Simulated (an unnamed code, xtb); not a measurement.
Relaxing a trial structure of CH4AlFO

The starting geometry of this gas-phase singlet has its atoms placed at random.

```yaml
atoms:
  - { symbol: C, position_ang: [0.7550, 1.1644, 0.7965] }
  - { symbol: Al, position_ang: [-0.5852, 0.1381, -0.1677] }
  - { symbol: F, position_ang: [0.9128, -0.3023, 1.1347] }
  - { symbol: O, position_ang: [-0.1677, -0.7088, 2.0896] }
  - { symbol: H, position_ang: [1.2061, -0.2273, -0.3716] }
  - { symbol: H, position_ang: [0.0477, 0.1319, -1.6767] }
  - { symbol: H, position_ang: [0.4233, -1.2493, 0.5600] }
  - { symbol: H, position_ang: [-2.0663, -0.4584, -0.0299] }
```

Problem. One run relaxed it with r2SCAN-D4/def2-SVP. What is a likely outcome?

Solution. It ends as `[OH][AlH][CH2]F`. Distances that change by over a tenth: Al2–F3 (2.03 → 2.77 Å), F3–O4 (1.50 → 3.26 Å). Contacts that open: Al2–H5 (1.84 → 2.63 Å), Al2–H6 (1.64 → 2.63 Å), Al2–H7 (1.86 → 2.38 Å). Contacts that close: C1–H5 (1.87 → 1.11 Å), C1–H6 (2.77 → 1.11 Å), Al2–O4 (2.45 → 1.70 Å), O4–H7 (1.73 → 0.96 Å).

The energy falls by 19.81 eV over 26 steps:

```tsv
step	E − E(last) (eV)
1	19.808
4	14.682
7	8.201
9	4.550
12	2.670
15	1.102
18	0.163
20	0.044
23	0.001
26	0.000
```

Final geometry (Å):

```xyz
8

C     0.8979    0.3690   -0.2672
Al   -0.8913   -0.2719    0.2988
F     1.8672   -0.2577    0.5367
O    -1.0020   -1.3988    1.5707
H     1.0233    1.4662   -0.1690
H     1.1305    0.1448   -1.3279
H    -0.2466   -1.7567    2.0473
H    -2.2533    0.1934   -0.3547
```

From the same start GFN2-xTB ends elsewhere, differing in C1–F3 (4.47 against 1.41 Å here), C1–H7 (1.10 against 3.34 Å here), F3–O4 (1.38 against 3.26 Å here), O4–H7 (3.54 against 0.96 Å here).

From so rough a start the end depends on the optimiser's path, so another program may land elsewhere. No frequencies were run, so the end isn't proven a minimum. Run with the unnamed code, 47 s on 2 threads of Arm Neoverse V1 (shared host).
